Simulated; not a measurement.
Species: Np+. Configuration: [Rn] 5f4 6d1 7s1. Calculated with a radial shooting solver on a logarithmic mesh with Libxc functionals: Dirac Kohn-Sham, PBE, spin-unpolarised, spherical densities, point nucleus; open shells fill j = l - 1/2 first.

Radial electron density D(r) = 4 pi r^2 rho(r):

| r (bohr) | D(r) (e/bohr) |
|---|---|
| 0.003076 | 87.15 |
| 0.004235 | 112.3 |
| 0.005833 | 134.0 |
| 0.007968 | 144.8 |
| 0.01097 | 141.2 |
| 0.01511 | 129.6 |
| 0.02065 | 129.8 |
| 0.02843 | 154.8 |
| 0.03915 | 179.8 |
| 0.05349 | 166.7 |
| 0.07366 | 145.8 |
| 0.1014 | 169.3 |
| 0.1386 | 161.4 |
| 0.1908 | 111.1 |
| 0.2628 | 124.3 |
| 0.3591 | 104.0 |
| 0.4945 | 50.70 |
| 0.6809 | 39.24 |
| 0.9377 | 24.90 |
| 1.281 | 13.64 |
| 1.764 | 7.763 |
| 2.43 | 3.013 |
| 3.319 | 1.022 |
| 4.571 | 0.3277 |
| 6.295 | 0.05613 |
| 8.6 | 0.003308 |

D(r) has 4 maxima, at r = 0.00863, 0.0414, 0.116, 0.287 bohr, and minima at 0.0177, 0.0731, 0.205 bohr, inside which lie 2.07, 10.89, 30.17 electrons.

Cost: the run behind this took 0.34 s of wall time on one thread (processor not recorded).
